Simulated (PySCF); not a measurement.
Compound: CoCp(CNMe)2, C9H11CoN2 (singlet state).
Bonds: Co1–C2, Co1–C3, Co1–C4, Co1–C5, Co1–C6, Co1–C12, Co1–C18, C2–C3, C2–C6, C3–C4, C4–C5, C5–C6, C12–N13, N13–C14, C18–N19, N19–C20. Hydrogens: H7 on C2; H8 on C3; H9 on C4; H10 on C5; H11 on C6; H15, H16, H17 on C14; H21, H22, H23 on C20.

Computed, not measured: PBE0-D3(BJ)/def2-SVP geometry optimisation, gas phase in PySCF.

**Question.** Give the optimised bond lengths and angles.

**Answer.** 
| bond | length (bohr) |
| --- | --- |
| Co1–C2 | 3.906 |
| Co1–C3, Co1–C6 | 3.996 |
| Co1–C4, Co1–C5 | 3.944 |
| Co1–C12, Co1–C18 | 3.309 |
| C2–C3, C2–C6 | 2.700 |
| C2–H7 and 4 like bonds | 2.058 |
| C3–C4, C5–C6 | 2.669 |
| C4–C5 | 2.720 |
| C12–N13, C18–N19 | 2.231 |
| N13–C14, N19–C20 | 2.642 |
| C14–H15 and 5 like bonds | 2.083 |

Bonds in one row agree within 0.02 bohr and their mean is given. A selection of angles:
| angle | degrees |
| --- | --- |
| C2–Co1–C3 | 40.0 |
| C2–Co1–C4 | 66.7 |
| C2–Co1–C12 | 99.0 |
| C2–Co1–C18 | 169.5 |
| C3–Co1–C12 | 114.9 |
| C3–Co1–C18 | 136.2 |
| C4–Co1–C12 | 152.3 |
| C4–Co1–C18 | 104.8 |
| C5–Co1–C12 | 156.6 |
| C5–Co1–C18 | 102.8 |
| C6–Co1–C12 | 118.0 |
| C6–Co1–C18 | 132.1 |
| C12–Co1–C18 | 91.3 |
| Co1–C2–C3 | 71.8 |
| C3–C2–C6 | 109.1 |
| Co1–C3–C2 | 68.2 |
| Co1–C3–C4 | 69.5 |
| C2–C3–C4 | 107.1 |
| Co1–C12–N13 | 179.3 |
| C12–N13–C14 | 178.6 |
| C18–N19–C20 | 177.6 |

Torsions: C2–Co1–C4–C3 -38° (synclinal); C2–Co1–C5–C4 -81° (synclinal). The mirror-image conformer, all signs reversed, is as good.

The C–C distances run from 1.411 Å (C3–C4) to 1.439 Å (C4–C5), a spread of 0.028 Å. The C–N distances run from 1.180 Å (C18–N19) to 1.398 Å (N13–C14), a spread of 0.218 Å. Co1 (cobalt bonded to 7 C) has angles from 39.2° to 169.5°. The 7 C–Co bonds span 1.751 Å (Co1–C18) to 2.115 Å (Co1–C6), a spread of 0.364 Å.

PBE0-D3(BJ)/def2-SVP frequencies: not computed here.

The PBE0-D3(BJ)/def2-SVP geometry optimisation behind this (23 atoms in its input) took 3.4 min (wall time) on 2 threads of Intel Xeon 6975P-C, with a peak memory of 1.5 GiB. The host was shared, so the time is rough.
